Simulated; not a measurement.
Reactions of CH3ClSZn, SMILES `C[S][Zn][Cl]`.

Calculated with an electronic-structure code (gas phase, PBE0-D4/def2-TZVP geometries, no zero-point term in ΔE). CBS: MP2 limit from def2 TZ/QZ plus the TZ coupled-cluster correction, frozen cores. This one scheme is used for every species, atoms too. DFT in def2-TZVPP. B3LYP here is the variant with VWN-RPA as its local correlation; programs differ in this. No spin–orbit coupling; open shells (•) take unrestricted orbitals. Spin–orbit coupling would lower the free atoms: a little for C, Cl, S. For Br, Ga outer-core shells are correlated without core-valence functions, so the limit isn't a true one: a few kJ/mol of doubt a bond, and 10 to 20 or more in all where bonds break to atoms. Scalar relativity is left out up to krypton. Each species was taken in one conformer, which may not be the lowest.

| reaction | CCSD(T)/CBS(def2) (eV) |
| --- | --- |
| `C[S][Zn][Cl]` + H₂ → `C[S][ZnH]` + HCl | ? |
| `C[S][Zn][Cl]` + HCl → `[Cl][Zn][Cl]` + CH₃SH | ? |
| `C[S][Zn][Cl]` + HBr → `[Cl][Zn][Br]` + CH₃SH | ? |
| `C[S][Zn][Cl]` + CH₃SH → `C[S][Zn][S]C` + HCl | 0.52 |
| `C[S][Zn][Cl]` → C• + Cl• + 3 H• + S• + Zn (atom) | 22.27 |
| `C[S][Zn][Cl]` + `OC(O)[SiH3]` → `[SiH3][Zn][Cl]` + `CSC(O)O` | 0.50 |
| `C[S][Zn][Cl]` + `C#[C][GaH2]` → `C#[C][GaH][CH3]` + `[SH][Zn][Cl]` | -0.68 |
| `C[S][Zn][Cl]` + silanol → `[SiH3][O][Zn][Cl]` + CH₃SH | 0.27 |
| `C[S][Zn][Cl]` + ethane → `C[CH2][Zn][Cl]` + CH₃SH | 1.08 |
| `C[S][Zn][Cl]` + `OC(F)CF` → `CC(O)(F)CF` + `[SH][Zn][Cl]` | -0.54 |

(1) Fill in the missing values. (An estimate is asked.)

Largest T1 diagnostic: 0.017, for Zn (atom).

Answers

(1) The calculation gave: `C[S][Zn][Cl]` + H₂ → `C[S][ZnH]` + HCl: +1.25 eV; `C[S][Zn][Cl]` + HCl → `[Cl][Zn][Cl]` + CH₃SH: -0.47 eV; `C[S][Zn][Cl]` + HBr → `[Cl][Zn][Br]` + CH₃SH: -0.66 eV.

Wall-clock times of runs on species here (2 to 12 atoms): PBE0-D4/def2-TZVPP single point (21 runs), 0.05 to 8.5 s each on 2 to 4 threads, plus one NVIDIA H100 GPU for one of the runs; PBE0-D4/def2-TZVP vibrational analysis (20 runs), 0.15 s to 3.3 min each on 2 to 4 threads, plus one NVIDIA H100 GPU for one of the runs. They ran on various AMD EPYC, Arm Neoverse and Intel Xeon processors (where recorded). Some hosts and some GPUs were shared with other jobs. The program was a development build.
